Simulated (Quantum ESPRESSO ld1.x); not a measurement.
Question: At11+, configuration [Xe] 4f14 5d4 6s2 (not the ground configuration). All-electron calculation, scalar-relativistic Kohn-Sham, LDA (Slater exchange, Perdew-Zunger correlation), spin-unpolarised, spherical densities, point nucleus. Program: ld1.x of Quantum ESPRESSO 7.5. Some entries of the table are withheld. Estimate them.

orbital,occ.,eigenvalue (eV),<1/r> (bohr^-1),<r> (bohr)
1s,2,-96072.8,(1),0.01529
2s,2,-17583.7,25.23,(2)
2p,6,-14986.1,(3),0.05884
3s,2,-4439.82,9.340,0.1659
3p,6,-3703.17,8.371,(4)
3d,10,-2986.83,(5),0.1528
4s,2,-1194.53,4.047,0.3631
4p,6,-952.988,3.617,0.3881
4d,10,-684.504,3.263,0.4054
4f,14,-390.423,2.901,0.4140
5s,2,-373.882,1.795,0.7684
5p,6,-300.196,1.577,0.8548
5d,4,-215.123,(6),0.9914
6s,2,-165.114,0.8988,1.490

Answer: 
(1) 1s <1/r> (bohr^-1): 107.3
(2) 2s <r> (bohr): 0.06431
(3) 2p <1/r> (bohr^-1): 21.85
(4) 3p <r> (bohr): 0.1685
(5) 3d <1/r> (bohr^-1): 7.835
(6) 5d <1/r> (bohr^-1): 1.326

Run time: the run behind this took 0.73 s of wall time on one thread (processor not recorded).
